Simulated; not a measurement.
Fr I, configuration [Rn] 7s1.

Calculated with a radial shooting solver on a logarithmic mesh with Libxc functionals: non-relativistic Kohn-Sham, LDA (Slater exchange, Perdew-Wang correlation), spin-polarised, spherical densities, point nucleus; open shells are filled with parallel spins first (spin-orbit coupling, left out, can overturn this in heavy ions); relativity is left out, which matters for an element this heavy.

Energy parts (Ry):
part                        energy
total                  -44940.5752
kinetic                 44927.1589
electron-nucleus      -106765.1073
Hartree                 17674.8550
exchange-correlation     -777.4818

Orbitals (lengths in bohr, moments of r in powers of bohr):
| orbital | occ. | eigenvalue (Ry) | <r^2> | <r> |
|---|---|---|---|---|
| 1s up | 1 | -6566.524 | 0.0004043 | 0.01740 |
| 1s down | 1 | -6566.523 | 0.0004043 | 0.01740 |
| 2s up | 1 | -1123.457 | 0.006237 | 0.07297 |
| 2s down | 1 | -1123.457 | 0.006237 | 0.07297 |
| 2p up | 3 | -1084.825 | 0.004585 | 0.06156 |
| 2p down | 3 | -1084.825 | 0.004585 | 0.06156 |
| 3s up | 1 | -275.9157 | 0.03796 | 0.1826 |
| 3s down | 1 | -275.9155 | 0.03796 | 0.1826 |
| 3p up | 3 | -257.2107 | 0.03473 | 0.1734 |
| 3p down | 3 | -257.2106 | 0.03473 | 0.1734 |
| 3d up | 5 | -222.1669 | 0.02643 | 0.1506 |
| 3d down | 5 | -222.1668 | 0.02643 | 0.1506 |
| 4s up | 1 | -65.71833 | 0.1750 | 0.3945 |
| 4s down | 1 | -65.71813 | 0.1750 | 0.3945 |
| 4p up | 3 | -57.29257 | 0.1769 | 0.3952 |
| 4p down | 3 | -57.29236 | 0.1769 | 0.3952 |
| 4d up | 5 | -41.62123 | 0.1791 | 0.3946 |
| 4d down | 5 | -41.62102 | 0.1791 | 0.3946 |
| 4f up | 7 | -20.09760 | 0.1788 | 0.3898 |
| 4f down | 7 | -20.09739 | 0.1788 | 0.3898 |
| 5s up | 1 | -13.01543 | 0.7876 | 0.8396 |
| 5s down | 1 | -13.01491 | 0.7875 | 0.8396 |
| 5p up | 3 | -9.94301 | 0.8796 | 0.8851 |
| 5p down | 3 | -9.94242 | 0.8795 | 0.8851 |
| 5d up | 5 | -4.71858 | 1.191 | 1.022 |
| 5d down | 5 | -4.71775 | 1.191 | 1.022 |
| 6s up | 1 | -1.68139 | 4.397 | 1.980 |
| 6s down | 1 | -1.67909 | 4.385 | 1.978 |
| 6p up | 3 | -0.93120 | 6.076 | 2.315 |
| 6p down | 3 | -0.92685 | 6.012 | 2.304 |
| 7s up | 1 | -0.16321 | 39.68 | 5.929 |
| 7s down | 0 | -0.13147 | 42.17 | 6.082 |

The highest occupied level is 7s up at -2.221 eV. The electron density at the nucleus is 4.737e+05 e/bohr^3. The density falls to 0.001 e/bohr^3 at r = 4.90 bohr. The spin density at the nucleus is 4.392 e/bohr^3 (1s 0.010, 2s 0.002, 3s 0.001, 4s -0.002, 5s -0.008, 6s -0.083, 7s 4.473). Spin moment in Bohr magnetons: 1.

Run time: the run behind this took 0.69 s (wall time) on one thread (processor not recorded).
